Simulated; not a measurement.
`CN([SiH3])[SiH2]O` + `O[Si](O)(O)O` → `O[SiH2]O[Si](O)(O)O` + `CN[SiH3]`  (ligand exchange at the Si–N bond)

Gas-phase electronic energies from the program, PBE0-D4/def2-TZVP geometries. CCSD(T)/CBS is the MP2 limit (def2-TZVPP, def2-QZVPP) plus CCSD(T) − MP2 in def2-TZVPP, frozen cores. This one scheme is used for every species. DFT in def2-TZVPP. B3LYP here is the variant with VWN-RPA as its local correlation; programs differ in this. One conformer a species, not always the lowest.

```csv
level,ΔE (kJ/mol),difference from CCSD(T)/CBS
B3LYP-D4,-62.1,-4.1
ωB97X-V,-60.5,-2.5
ωB97M-V,-59.2,-1.2
B2PLYP,-62.0,-4.0
PBE,-53.6,4.4
r2SCAN,-60.8,-2.8
PBE0,-57.1,0.9
B3LYP,-64.6,-6.6
MP2/def2-TZVPP,-55.3,2.7
SCS-MP2/def2-TZVPP,-59.2,-1.2
CCSD(T)/def2-TZVPP,-57.5,0.5
HF/def2-QZVPP,-77.1,-19.1
MP2/def2-QZVPP,-56.0,2.0
SCS-MP2/def2-QZVPP,-59.8,-1.8
MP2/CBS(def2),-55.8,2.2
CCSD/CBS(def2),-60.9,-2.9
CCSD(T)/CBS,-58.0,0
```

Largest T1 diagnostic among the species: 0.012.

In def2-TZVPP, CCSD(T) changes the Hartree–Fock value by +18.5 kJ/mol (the triples alone add +2.9 kJ/mol) and MP2 changes it by +20.7 kJ/mol. From PBE to PBE0 (25 % exact exchange), in def2-TZVPP and without D4, ΔE moves by −3.5 kJ/mol.

CCSD(T)/CBS has its own doubt, a few kJ/mol and more with outer-core shells, so smaller differences from it don't rank the levels.

Wall-clock times of runs on species here (9 to 14 atoms): PBE0-D4/def2-TZVPP single point (4 runs), 3.2 to 10 s each on 2 threads, plus one NVIDIA H100 GPU for 2 of the runs; PBE0-D4/def2-TZVP vibrational analysis (2 runs), 2.8 to 4.1 min each on 2 threads. The processor was AMD EPYC 7R13 (where recorded). Some hosts and some GPUs were shared, and the program was a development build.
